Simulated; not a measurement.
Reactions of Cl$_{3}$HOTi, SMILES `[OH][Ti]([Cl])([Cl])[Cl]`.

Computed with an electronic-structure code on PBE0-D4/def2-TZVP structures; ΔE is electronic, products minus reactants. CCSD(T)/CBS is the MP2 limit (def2-TZVPP, def2-QZVPP) plus CCSD(T) − MP2 in def2-TZVPP, frozen cores. This one scheme is used for every species. Functionals use def2-TZVPP. For Br, Se, Ti outer-core shells are correlated without core-valence functions, which leaves a few kJ/mol of doubt a bond. Scalar relativity is left out up to krypton. One conformer a species, not always the lowest.

```csv
reaction,CCSD(T)/CBS(def2) (kJ/mol)
`[OH][Ti]([Cl])([Cl])[Cl]` + NH₃ → `[NH2][Ti]([Cl])([Cl])[Cl]` + H₂O,46
`[OH][Ti]([Cl])([Cl])[Cl]` + H–F → `[F][Ti]([Cl])([Cl])[Cl]` + H₂O,-29
`[OH][Ti]([Cl])([Cl])[Cl]` + `C[SeH]` → `C[Se][Ti]([Cl])([Cl])[Cl]` + H₂O,7
`[OH][Ti]([Cl])([Cl])[Cl]` + H₂O → `[OH][Ti]([OH])([Cl])[Cl]` + HCl,?
`[OH][Ti]([Cl])([Cl])[Cl]` + HBr → `[Cl][Ti]([Cl])([Cl])[Br]` + H₂O,-28
`[OH][Ti]([Cl])([Cl])[Cl]` + CH₃SH → `C[S][Ti]([OH])([Cl])[Cl]` + HCl,?
`[OH][Ti]([Cl])([Cl])[Cl]` + H₂S → `[OH][Ti]([SH])([Cl])[Cl]` + HCl,49
`[OH][Ti]([Cl])([Cl])[Cl]` + H–F → `[OH][Ti]([F])([Cl])[Cl]` + HCl,?
`[OH][Ti]([Cl])([Cl])[Cl]` + HCl → titanium tetrachloride + H₂O,-22
`[OH][Ti]([Cl])([Cl])[Cl]` + NH₃ → `[NH2][Ti]([OH])([Cl])[Cl]` + HCl,69
```

(1) Fill in the missing values. (Estimate.)

Largest T1 diagnostic: 0.026, for `[OH][Ti]([SH])([Cl])[Cl]`, so its coupled-cluster energy is less sure.

Answers

(1) The program gave: `[OH][Ti]([Cl])([Cl])[Cl]` + H₂O → `[OH][Ti]([OH])([Cl])[Cl]` + HCl: +24.8 kJ/mol; `[OH][Ti]([Cl])([Cl])[Cl]` + CH₃SH → `C[S][Ti]([OH])([Cl])[Cl]` + HCl: +40.5 kJ/mol; `[OH][Ti]([Cl])([Cl])[Cl]` + H–F → `[OH][Ti]([F])([Cl])[Cl]` + HCl: -8.1 kJ/mol.

Wall-clock times of runs on species here (2 to 10 atoms): PBE0-D4/def2-TZVPP single point (19 runs), 0.15 to 12 s each on 2 to 4 threads, plus one NVIDIA H100 GPU for 2 of the runs; PBE0-D4/def2-TZVP vibrational analysis (18 runs), 0.8 s to 3.2 min each on 2 to 4 threads, plus one NVIDIA H100 GPU for one of the runs. They ran on various AMD EPYC, Arm Neoverse and Intel Xeon processors (where recorded). Some hosts and some GPUs were shared, so the times are rough. The program was a development build.
